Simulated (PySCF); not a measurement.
The aim was a calculation of H$_{3}$FGaNO (SMILES [NH2][Ga]([OH])[F]), singlet, geometry from GFN2-xTB (such geometries of metal compounds can be far from the true shape) with M062X/6-31G, TDA in PySCF.

PySCF was given this input:
```python
from pyscf import gto, scf, dft, tdscf

mol = gto.Mole()
mol.atom = '''
    Ga   -0.01707687   -0.00112287    0.00319119
    F     1.68408122   -0.25439457   -0.34559816
    O    -0.58873865   -0.73765140    1.46574547
    H     0.03666738   -1.19762752    2.02747354
    N    -1.03061509    1.06820275   -1.08940212
    H    -2.02100844    0.84794797   -1.06051954
    H    -0.71879204    1.09783163   -2.05564651
'''
mol.basis = '6-31g'
mol.verbose = 4
mol.build()

mf = dft.RKS(mol)
mf.xc = 'm062x'
mf.max_cycle = 2
mf.kernel()
td = mf.TDA()
td.nstates = 5
td.kernel()
td.analyze()
```

What the program printed (banner, timings and long lists left out):

```
      29 -> 30        0.61492
      29 -> 31        0.14993
      29 -> 32        0.10764
Excited State   2:      3.98498 eV    311.13 nm  f=0.0295
      28 -> 30       -0.60608
      28 -> 32       -0.11921
      29 -> 30        0.19808
      29 -> 31        0.22904
Excited State   3:      4.58771 eV    270.25 nm  f=0.0073
      28 -> 31       -0.61603
      29 -> 31        0.29056
Excited State   4:      4.66093 eV    266.01 nm  f=0.0263
      26 -> 30       -0.11747
      27 -> 30        0.62391
      27 -> 31        0.18927
      29 -> 32        0.11972
Excited State   5:      5.34416 eV    232.00 nm  f=0.0392
      26 -> 30       -0.63448
      26 -> 33       -0.13044
      27 -> 31       -0.14888
      28 -> 33       -0.12291

** Transition electric dipole moments (AU) **
state          X           Y           Z        Dip. S.      Osc.
  1         0.1822      0.1140      0.2481      0.1077      0.0097
  2        -0.3998     -0.0057      0.3773      0.3022      0.0295
  3        -0.2280      0.0119     -0.1145      0.0652      0.0073
  4        -0.2093      0.4288      0.0484      0.2300      0.0263
  5         0.3162     -0.3649      0.2574      0.2993      0.0392

** Transition velocity dipole moments (imaginary part, AU) **
state          X           Y           Z        Dip. S.      Osc.
  1         0.0396      0.0239      0.0123      0.0023      0.0112
  2        -0.0887     -0.0039      0.0980      0.0175      0.0796
  3        -0.0633     -0.0331      0.0043      0.0051      0.0202
  4        -0.0246      0.0757      0.0077      0.0064      0.0249
  5         0.0887     -0.0890      0.0438      0.0177      0.0601

** Transition magnetic dipole moments (imaginary part, AU) **
state          X           Y           Z
  1         0.4395     -0.1386     -0.1278
  2         0.5006      0.2317      0.3115
  3        -0.5764      0.5481     -0.1467
  4        -0.1624     -0.2176      0.5035
  5         0.0029      0.1697      0.0118
```

Task: What went wrong, and how is it mended?

Result: The response ran on an unconverged SCF. The run doesn't converge: `WARN: Ground state SCF is not converged`. Mend: converge the SCF first.
```diff
 mf.xc = 'm062x'
-mf.max_cycle = 2
 mf.kernel()
```
The mended run converges to -2156.08941 Eh.
